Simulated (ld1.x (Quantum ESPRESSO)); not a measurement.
# PBE ultrasoft dataset for lawrencium (Lr), scalar-relativistic all-electron reference.

ld1.x (Quantum ESPRESSO) 7.5 was run on this input:

```
&input
   title='Lr', zed=103., rel=1, dft='PBE', iswitch=3,
   config='[Rn] 5f14 6d0 7s1.75 7p1.25',
   nld=4, rlderiv=3.30, eminld=-4.0, emaxld=5.0, deld=0.02
 /
 &inputp
   pseudotype=3, tm=.true., lloc=-1, rcloc=2.10,
   nlcc=.false.,
   which_augfun='PSQ', rmatch_augfun=0.25,
   file_pseudopw='Lr.UPF', file_wfcaegen='ae.wfc', file_wfcncgen='nc.wfc', file_beta='beta', file_chi='chi', file_wfcusgen='us.wfc'
 /
8
7S  1  0   1.75   0.00  2.65  2.85  0.0
7S  1  0   0.00   0.15  2.65  2.85  0.0
6P  2  1   6.00   0.00  2.25  3.05  0.0
7P  3  1   1.25   0.00  2.25  3.05  0.0
6D  3  2   0.00   0.00  1.95  2.25  0.0
6D  3  2   0.00   4.15  1.95  2.25  0.0
5F  4  3  14.00   0.00  0.30  0.35  0.0
5F  4  3   0.00  -0.45  0.30  0.35  0.0
 &test
   configts(1)='5f14 6p6 6d0 7s1.75 7p1.25'
 /
```

Command:

```bash
ld1.x < Lr.in > Lr.out
```

The program printed (shortened: banner, matrices, multipoles, cross overlaps and the repeated all-electron block are left out):

```
[... start of the log left out ...]
     s(4D/4D) =  1.000000  <r> =   0.3012  <r2> =    0.1042  r(max) =   0.2802
     s(6S/6S) =  1.000000  <r> =   1.1696  <r2> =    1.5292  r(max) =   1.0674
     s(5D/5D) =  1.000000  <r> =   0.7021  <r2> =    0.5596  r(max) =   0.6394
     s(4F/4F) =  1.000000  <r> =   0.2897  <r2> =    0.0972  r(max) =   0.2382
     s(6P/6P) =  1.000000  <r> =   1.5015  <r2> =    2.5443  r(max) =   1.3202
     s(5F/5F) =  1.000000  <r> =   0.9895  <r2> =    1.1938  r(max) =   0.7617
     s(6D/6D) =  1.000000  <r> =   2.8385  <r2> =    9.8206  r(max) =   2.0193
     s(7S/7S) =  1.000000  <r> =   3.3063  <r2> =   12.3776  r(max) =   2.7948
     s(7P/7P) =  1.000000  <r> =   5.1198  <r2> =   30.0807  r(max) =   4.2218

     ------------------------ End of All-electron run ------------------------

     --------------------- Generating US pseudopotential ---------------------

      Generating local potential from pseudized AE potential:
      Matching radius rcloc =   2.1000

      Local pseudo, rcloc= 2.097 Estimated cut-off energy=     5.69 Ry
      Wfc-us  7S rcutus= 2.830  Estimated cut-off energy=     5.56 Ry
      Wfc-us  7S rcutus= 2.830  Estimated cut-off energy=     6.58 Ry
      Wfc-us  6P rcutus= 3.050  Estimated cut-off energy=     9.64 Ry
      Wfc-us  7P rcutus= 3.050  Estimated cut-off energy=     7.37 Ry
      Wfc-us  6D rcutus= 2.260  Estimated cut-off energy=    21.95 Ry
      Wfc-us  6D rcutus= 2.260  Estimated cut-off energy=    40.81 Ry
      Wfc-us  5F rcutus= 0.347  Estimated cut-off energy=  1773.39 Ry
      Wfc-us  5F rcutus= 0.347  Estimated cut-off energy=  1784.51 Ry

     Message from routine find_qi:
     qmax not found

 %%%%%%%%%%%%%%%%%%%%%%%%%%%%%%%%%%%%%%%%%%%%%%%%%%%%%%%%%%%%%%%%%%%%%%%%%%%%%%
     Error in routine compute_q_3bess (1):
     problem with the q_i coefficients
 %%%%%%%%%%%%%%%%%%%%%%%%%%%%%%%%%%%%%%%%%%%%%%%%%%%%%%%%%%%%%%%%%%%%%%%%%%%%%%

     stopping ...
```

The run stopped because no Bessel wave vectors were found for the pseudised augmentation function at its matching radius.

The run took about 0.17 s on one core of a shared server CPU.
